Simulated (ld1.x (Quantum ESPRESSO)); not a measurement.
**PBE TM dataset for No (Z = 102), scalar-relativistic all-electron reference.**

ld1.x (Quantum ESPRESSO) 7.5 input, shortened:

```
&input
   title='No', zed=102., rel=1, dft='PBE', iswitch=3,
   config='[Rn] 5f14 6d0 7s1 7p0'
 /
 &inputp
   pseudotype=2, tm=.true., lloc=1,
   nlcc=.true., rcore=0.85
 /
4
7S  1  0   1.00   0.00  3.32  3.32  0.0
6D  3  2   0.00   0.00  3.88  3.88  0.0
5F  4  3  14.00   0.00  1.24  1.24  0.0
6P  2  1   6.00   0.00  2.08  2.08  0.0
 &test
   configts(1)='5f14 6p6 6d0 7s1 7p0'
 /
```

Poles of the logarithmic derivatives, all-electron (AE) and pseudo (PS). Narrow ghost or core levels that the grid stepped over were put in at their known energies. s: poles at -0.3, 2.9 (AE) and -1.0, -0.3, 2.8 (PS) Ry. p: poles at -2.4, 0.6, 4.3 (AE) and -2.4, 0.6, 3.8 (PS) Ry. d: poles at -0.2, 2.2 (AE) and -0.2, 2.3 (PS) Ry. f: poles at -0.9, 1.4, 4.5 (AE) and -0.9, 1.4, 4.5 (PS) Ry. Test radius 4.18 bohr.

* Cutoffs needed: 180 Ry and 300 Ry (the cutoffs (Ry, on a coarse ladder) from which the occupation-weighted sum of valence levels, in a spherical-Bessel basis at the reference potential, stays within 10 and 1 mRy of its value at 400 Ry)
* Ghost test: ghost state, extra bound levels that the all-electron valence spectrum of the same l lacks: s at -13.4 eV; a true bound ghost makes a file unfit for plane-wave use (spherical-Bessel basis up to 400 Ry, 20 bohr box)
* Configuration tests: 3 of 7 tests not solved or not reliable; not counted: 5f14 6p6 6d0 7s1 7p1 (solver errors, printed error -1.7 eV); 5f14 6p5 6d0 7s2 7p0 (solver errors, printed error -4155 eV); 5f13 6p6 6d1 7s1 7p0 (solver errors, printed error -415 meV)

Time and hardware: the run behind this took 2.5 s (wall time) on one thread (processor not recorded).
